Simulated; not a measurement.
Q: Coulomb parameter of the 6d shell of neutral roentgenium in the model configuration [Rn] 5f14 6d8 7s1 7p2, as a second difference U = [E(n + 0.25) + E(n - 0.25) - 2 E(n)] / (0.25)^2 with all orbitals relaxed. "Bare": the charge of the atom changes with n. "Screened": the 7p shell takes up the change at fixed total charge, which measures U(6d,6d) + U(7p,7p) - 2 U(6d,7p). Calculated with a radial shooting solver on a logarithmic mesh with Libxc functionals: Dirac Kohn-Sham, LDA (Slater exchange, Perdew-Wang correlation), spin-unpolarised, spherical densities, point nucleus; open shells are shared between the two j in proportion to 2j + 1. Estimate both.

A: U(bare) = 8.854 eV, U(screened by 7p) = 1.853 eV, against the Slater integral F0(6d,6d) = 13.735 eV with frozen orbitals. The step up makes a negative ion, whose loosely bound charge lowers the bare value.

Run times: 5 timed runs behind this took 0.26 to 0.27 s of wall time each (median 0.26 s), on one thread (processor not recorded).
